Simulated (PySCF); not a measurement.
**A series of related compounds**

GIAO PBE0/pcSseg-1 with x2c-TZVPall-2c (s decontracted) on the heavy atoms, X2C, PBE0-D3(BJ)/def2-SVP geometries, gas phase, PySCF. M is the heaviest atom of each compound, L the lightest kind of atom bonded to it; the spin change is spin–orbit less spin-free X2C; one conformer each, equivalent atoms averaged; a dash stands where the basis or a missing run makes a value unusable.

Known, with spin–orbit coupling:
| compound | M | σ(M), ppm | δ(M), ppm (reference) | L | σ(L), ppm | spin change at L, ppm | size of Vzz(M), au | ρ(M) less the first compound's, bohr⁻³ |
| --- | --- | --- | --- | --- | --- | --- | --- | --- |
| [RuCp(CO)2(N2)]+ | Ru | 143 | -1943 (RuO4) | C | 91.4 | +1.3 | 1.69 | – |

Problem. Fill in the table for: [RuCp(CO)2(NH3)]+.

Solution. 
```csv
compound,M,"σ(M), ppm","δ(M), ppm (reference)",L,"σ(L), ppm","spin change at L, ppm","size of Vzz(M), au","ρ(M) less the first compound's, bohr⁻³"
[RuCp(CO)2(NH3)]+,Ru,-24,-1777 (RuO4),C,92.1,+1.2,1.54,+0.2
```

Timing: 4 timed runs behind this (inputs of 17 to 19 atoms) took 3.6 to 13 min of wall time each, on one thread of Arm Neoverse V1. The hosts were shared with other jobs, which can slow a run.
